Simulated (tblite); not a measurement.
C4H10As, doublet, at a GFN2-xTB geometry; tblite with GFN1-xTB with ALPB(water).

Here is a job for tblite.
```
$ tblite run mol.xyz --method gfn1 --charge 0 --spin 1 --alpb water --json tblite.json --no-restart

# file mol.xyz
15

C     -0.65911619     1.09436403     1.46604525
C     -0.60916152    -0.09829402     0.51516380
C     -0.38792113    -1.37923427     1.31475682
C     -1.92537686    -0.19577019    -0.25048770
As     0.88882619     0.14725814    -0.81441919
H     -1.47490778     0.98134445     2.18134341
H     -0.81725212     2.02143534     0.91361389
H      0.27335126     1.18144945     2.02371469
H     -0.34948175    -2.24514678     0.65266427
H     -1.19935885    -1.53196591     2.02762614
H      0.54863950    -1.32948309     1.87014285
H     -1.90795456    -1.04277883    -0.93747161
H     -2.10028033     0.71144447    -0.83018107
H     -2.76390177    -0.32954047     0.43357062
H      1.94933619     0.19732951     0.26794118
```

**Question.** What does tblite print? Leave out banner, timings and long lists.

**Answer.** 
```
xTB calculator
 | screened Coulomb repulsion
 | Coulomb electrostatics
 |  * isotropic Klopman-Ohno-Mataga-Nishimoto electrostatics
 |  * onsite third-order electrostatics
 | DFT-D3(BJ) dispersion correction
 | Interactions (3)
 | [1] alpb/gbsa reaction field model
 | [2] cds contribution to solvation
 | [3] empirical free energy shift and standard state/solvent correction

halogen bonding energy    0.0000000000000E+00 Eh
repulsion energy          1.9514881028451E-01 Eh
dispersion energy        -6.1354152650425E-03 Eh
interaction energy        3.9335809440317E-05 Eh
number of electrons       3.1000000000000E+01 e
integral cutoff           3.1748705921966E+01 bohr

------------------------------------------------------------
  cycle        total energy    energy error   density error
------------------------------------------------------------
      1     -16.13607201402  -1.6325125E+01   5.1753209E-01
      2     -16.13728299469  -1.2109807E-03   3.0479439E-01
      3     -15.95783765020   1.7944534E-01   1.9971994E-01
      4     -16.16870303192  -2.1086538E-01   1.7477388E-02
      5     -16.17105250367  -2.3494718E-03   1.1186889E-03
      6     -16.17105161784   8.8582997E-07   6.1909613E-04
      7     -16.17105345129  -1.8334518E-06   1.5887062E-04
      8     -16.17105355162  -1.0032846E-07   7.8422578E-05
      9     -16.17105359338  -4.1756234E-08   2.1495576E-05
     10     -16.17105359687  -3.4915040E-09   1.7030774E-06
------------------------------------------------------------

electronic energy        -1.6360106327697E+01 Eh
total energy             -1.6171053596868E+01 Eh

Post processing:
 | Mayer-Wiberg bond orders

[Info] JSON dump of results written to 'tblite.json'
```
